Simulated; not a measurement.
Isolated molecules relaxed with PBE0-D4/def2-TZVP; ΔE leaves out vibrations. CCSD(T)/CBS is the MP2 limit (def2-TZVPP, def2-QZVPP) plus CCSD(T) − MP2 in def2-TZVPP, frozen cores. This one scheme is used for every species. Functionals use def2-TZVPP. For Sc outer-core shells are correlated without core-valence functions, which leaves a few kJ/mol of doubt a bond. Scalar relativity is left out up to krypton. Each species was taken in one conformer, which may not be the lowest.

Consider the formal hydrolysis of the Sc–C bond: `[CH3][Sc]([CH3])[CH3]` + H₂O → `[CH3][Sc]([CH3])[OH]` + CH₄.

`[CH3][Sc]([CH3])[CH3]`:

```xyz
13

C    -1.394    1.398    0.870
Sc    0.232    0.271   -0.057
C     1.463   -0.979    1.245
C    -0.034   -0.377   -2.126
H    -1.096    2.419    1.147
H    -1.735    0.916    1.797
H    -2.267    1.492    0.211
H     1.544   -2.004    0.860
H     1.057   -1.042    2.263
H     2.492   -0.603    1.341
H     0.459    0.292   -2.845
H    -1.096   -0.402   -2.406
H     0.374   -1.381   -2.301
```

H₂O:

Z-matrix (Å, degrees):
```
O
H 1 0.960
H 1 0.960 2 105.1
```

`[CH3][Sc]([CH3])[OH]`:

```xyz
11

C     0.537   -1.366   -1.318
Sc   -0.113    0.444   -0.258
C    -0.315    0.321    1.925
O    -0.453    2.026   -1.174
H    -0.202   -1.721   -2.048
H     1.468   -1.216   -1.881
H     0.717   -2.193   -0.617
H    -1.162    0.886    2.332
H     0.581    0.706    2.433
H    -0.430   -0.722    2.252
H    -0.628    2.835   -1.646
```

CH₄:

Z-matrix (Å, degrees):
```
C
H 1 1.090
H 1 1.090 2 109.5
H 1 1.090 2 109.5 3 -120.0
H 1 1.090 2 109.5 3 120.0
```

CCSD(T)/CBS gives -49.1 kcal/mol.

**Question.** Another level gave -52.4 kcal/mol. Which?
A. r2SCAN-D4/def2-TZVPP
B. ωB97X-V/def2-TZVPP
C. CAM-B3LYP/def2-TZVPP
D. revPBE/def2-TZVPP

**Answer.** C. CAM-B3LYP -52.4, r2SCAN-D4 -49.7, ωB97X-V -50.7, revPBE -48.2 kcal/mol.

Largest T1 diagnostic among the species: 0.013.

In def2-TZVPP, CCSD(T) changes the Hartree–Fock value by +2.1 kcal/mol (the triples alone add +0.0 kcal/mol) and MP2 changes it by +1.1 kcal/mol. Leaving LDA and LC-ωPBE aside and taking each functional with its dispersion term where it has one, the values, not all of them listed here, spread over 4.6 kcal/mol, from B2PLYP to revPBE-D4. From BLYP to BHLYP (50 % exact exchange), in def2-TZVPP and without D4, ΔE moves by −1.0 kcal/mol.

CCSD(T)/CBS has its own doubt, a few kJ/mol and more with outer-core shells, so smaller differences from it don't rank the levels.

Wall-clock times of runs on species here (3 to 13 atoms): revPBE-D4/def2-TZVPP single point (4 runs), 0.2 to 2.6 s each on 2 to 4 threads; PBE0-D4/def2-TZVPP single point (4 runs), 0.2 to 3.6 s each on 2 to 4 threads; CCSD(T)/def2-QZVPP single point (2 runs), 1.4 to 4.8 s each on 2 threads; wB97X-V/def2-TZVPP single point (4 runs), 0.5 to 10 s each on 2 to 4 threads; MP2/def2-QZVPP single point (2 runs), 15 to 27 s each on 4 threads; CCSD(T)/def2-TZVPP single point (4 runs), 0.3 s to 2.7 min each on 2 to 4 threads. They ran on Arm Neoverse V2 or Intel Xeon Platinum 8259CL (where recorded). Some hosts were shared with other jobs. The program was a development build.
